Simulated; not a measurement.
`C[CH2][GaH][SeH]` → `[GaH2][SeH]` + `C=C`  (β-hydride elimination)

Isolated molecules relaxed with PBE0-D4/def2-TZVP; ΔE leaves out vibrations. CBS: MP2 limit from def2 TZ/QZ plus the TZ coupled-cluster correction, frozen cores. This one scheme is used for every species. Functionals use def2-TZVPP. B3LYP here is the variant with VWN-RPA as its local correlation; programs differ in this. For Ga, Se outer-core shells are correlated without core-valence functions, which leaves a few kJ/mol of doubt a bond. Scalar relativity is left out up to krypton. Each species was taken in one conformer, which may not be the lowest.

`C[CH2][GaH][SeH]`:

Cartesian coordinates in Å:
```
C 0.226 0.938 -0.930
C -0.471 0.761 0.410
Ga -0.355 -1.033 1.219
Se 0.798 -2.732 0.113
H 1.298 0.734 -0.859
H 0.116 1.958 -1.310
H -0.181 0.265 -1.689
H -0.075 1.462 1.153
H -1.538 0.997 0.331
H -0.977 -1.477 2.587
H 1.158 -1.873 -1.024
```

`[GaH2][SeH]`:

```xyz
5

Ga   -0.531   -0.024    0.493
Se    1.480    0.656   -0.447
H    -1.397   -1.064   -0.282
H    -0.873    0.628    1.868
H     1.320   -0.196   -1.632
```

`C=C`:

Z-matrix (Å, degrees):
```
C
C 1 1.323
H 1 1.085 2 121.7
H 1 1.085 2 121.7 3 -180.0
H 2 1.085 1 121.7 3 -0.0
H 2 1.085 1 121.7 3 -180.0
```

```csv
level,ΔE (eV)
PBE0-D4,1.55
ωB97X-V,1.46
B3LYP,1.14
HF/def2-TZVPP,0.98
```

(1) What does CCSD(T)/CBS give? (An estimate is asked.)

Largest T1 diagnostic among the species: 0.012.

Answers

(1) The calculation gave: +1.42 eV. The listed levels differ from it by 0.13, 0.04, -0.28, -0.44 eV.

From PBE to PBE0 (25 % exact exchange), in def2-TZVPP and without D4, ΔE moves by +0.09 eV. The D4 term adds +0.17 eV with B3LYP and +0.10 eV with PBE0; it sums over pairs of atoms, weighted by their polarisabilities, and B3LYP, whose exchange is more repulsive, gets the larger term.

CCSD(T)/CBS has its own doubt, a few kJ/mol and more with outer-core shells, so smaller differences from it don't rank the levels.

Wall times of runs on species here (5 to 11 atoms): PBE0-D4/def2-TZVPP single point (3 runs), 0.5 to 4.1 s each on 2 to 4 threads; wB97X-V/def2-TZVPP single point (3 runs), 1.5 to 9.5 s each on 2 to 4 threads; PBE0-D4/def2-TZVP relaxation (3 runs), 2.9 to 28 s each on 2 to 4 threads; CCSD(T)/def2-TZVPP single point (3 runs), 2.7 s to 4.4 min each on 2 to 4 threads; PBE0-D4/def2-TZVP vibrational analysis (2 runs), 12 to 51 s each on 2 threads. They ran on AMD EPYC 7R13 or Arm Neoverse V2 (where recorded). Some hosts were shared with other jobs. The program was a development build.
